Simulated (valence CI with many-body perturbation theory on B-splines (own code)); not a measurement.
**Lr30+ in three bases**

Computed by valence CI with perturbative core correlation (CI+MBPT): five valence electrons over a frozen Dirac-Fock core [Xe] 4f14, a basis of 7 s, 7 p, 8 d, 6 f, 4 g, 1 h functions for each j, with the one-electron correlation potential Σ1 (screened to all orders), the two-electron term Σ2, the three-electron term Σ3, Breit, model QED; selected single and double excitations, second order for the rest, scaled by the run's own slope (own B-spline code, finite nucleus).

The last digits are not significant, and no measured levels were compared; by estimate large intervals hold to a few tenths of a per cent, small ones and those within an open d or f shell to about a per cent. Among the levels kept, up to 290 cm⁻¹ of a level comes from second order outside the variational space, and about a tenth of that is noise between levels of different J, which matters for small intervals. Only levels of the ground parity were solved; by the run's estimate the other parity begins above the list, which can be wrong where configurations are misplaced.

The reference run has the lowest level (5d3/2^4 5d5/2) J=5/2 and an ionisation energy of 924.167 eV. Its largest variational space holds 19999 state functions.

Levels are named by their leading jj configuration (3d3/2^4 stands for four electrons in 3d with j = 3/2), which in mixed levels can hold well under half, so a name can repeat and another be missing. Letters in brackets count levels of one name in rising energy.

Changed runs:
A. basis 6 s, 6 p, 5 d, 5 f, 1 g
B. basis 5 s, 5 p, 4 d, 4 f

Excitation energies of the reference run in cm⁻¹, and shifts in cm⁻¹:

```
                      Level  Reference       A       B
(5d3/2^3 5d5/2^2) J=5/2 [a]     152722    -294    -737
(5d3/2^3 5d5/2^2) J=7/2 [a]     178651    -162    +263
(5d3/2^3 5d5/2^2) J=3/2 [a]     181909     -89    +234
   (5d3/2^3 5d5/2^2) J=11/2     185182     -40    +331
    (5d3/2^3 5d5/2^2) J=9/2     194477     -77    +769
(5d3/2^3 5d5/2^2) J=5/2 [b]     201655     -77   +1077
    (5d3/2^3 5d5/2^2) J=1/2     209157     +30   +1219
(5d3/2^3 5d5/2^2) J=7/2 [b]     211074     -25   +1280
(5d3/2^3 5d5/2^2) J=3/2 [b]     248592    +155   +1831
(5d3/2^2 5d5/2^3) J=5/2 [a]     329318    -352    -662
(5d3/2^2 5d5/2^3) J=7/2 [a]     348907    -317     +83
   (5d3/2^2 5d5/2^3) J=11/2     353247    -190    +116
     Ionisation energy (eV)    924.167  -0.073  -0.228
```

Timing: 3 timed runs behind this took 61 s to 3.1 min of wall time each, on one thread of Arm Neoverse V2. The hosts were shared with other jobs.
